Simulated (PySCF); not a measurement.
Cartesian coordinates (Å):
SMILES: [O+][AlH2]
```xyz
4

O      1.5178     0.3296     0.0337
Al    -0.2025    -0.2422    -0.0048
H     -0.2447     1.4372    -0.0033
H     -1.0706    -1.5247    -0.0256
```
Charge +1, spin multiplicity 3.

### Question
Predict the total energy and highest occupied spin orbital from B3LYP-D3(BJ)/def2-TZVP in PySCF.

### Answer

The total energy is -318.4676 Ha and the highest occupied spin orbital comes out as -15.91 eV.
